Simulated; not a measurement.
`C[S][Mg][S]C` + H–F → `C[S][Mg][F]` + CH₃SH at 298.15 K and 1 bar (ligand exchange at a Mg–S bond).

Computed with an electronic-structure code on PBE0-D4/def2-TZVP structures; ΔE is electronic, products minus reactants. CCSD(T)/CBS adds triple-zeta CCSD(T) − MP2 to the extrapolated MP2 energy (def2 sets, frozen cores). This one scheme is used for every species. For Mg outer-core shells are correlated without core-valence functions, which leaves a few kJ/mol of doubt a bond. Each species was taken in one conformer, which may not be the lowest.

```csv
species,CCSD(T)/CBS energy (Eh),H − E (kJ/mol),S (J/(mol·K))
`C[S][Mg][S]C`,-1075.23486,230.5,414.2
H–F,-100.39570,33.5,173.6
`C[S][Mg][F]`,-737.42523,126.2,337.3
CH₃SH,-438.22835,133.0,253.2
```

H − E and S are ideal-gas, rigid-rotor, harmonic terms from PBE0-D4/def2-TZVP, for one conformer and one mirror image of each species. 1 Eh = 2625.50 kJ/mol, R = 8.31446 J/(mol·K).

By hand: ΔE, ΔH, ΔS and ΔG.

ΔE = (-737.42523) + (-438.22835) − (-1075.23486) − (-100.39570) = -0.02302 Eh = -60.4 kJ/mol. Δ(H − E) = 126.2 + 133.0 − 230.5 − 33.5 = -4.8, so ΔH = -65.2 kJ/mol. ΔS = 337.3 + 253.2 − 414.2 − 173.6 = 2.7 J/(mol·K). ΔG = -65.2 − 298.15 × (2.7)/1000 = -66.0 kJ/mol.

By hand: the equilibrium constant, and the temperature at which ΔG would vanish if ΔH and ΔS stayed fixed.

log₁₀ K = −ΔG/(RT ln 10) = 11.6. ΔH and −TΔS have one sign here, so there is no such temperature.

The number of gas molecules stays the same, so ΔS is small and ΔH decides. A doubt of 5 kJ/mol in ΔE shifts log₁₀ K by 0.9 here. Other conformers and mirror images would add mixing entropy, several J/(mol·K) or more a flexible species. Modes under 60 cm⁻¹, often nearly free rotors, make the harmonic entropy too high. These are equilibria of isolated gas molecules and say nothing of rates. Largest T1 diagnostic: 0.011 (customary marks: 0.02 for closed shells, 0.045 for open ones).

ΔS is within the doubt of such terms, so its sign, and with it that verdict, could turn.

Wall times of runs on species here (2 to 11 atoms): PBE0-D4/def2-TZVP relaxation (4 runs), 0.76 to 74 s each; PBE0-D4/def2-TZVP vibrational analysis (4 runs), 1.2 to 94 s each. They ran on 2 to 4 threads of Intel Xeon 6975P-C (where recorded). Some hosts were shared, and the program was a development build.
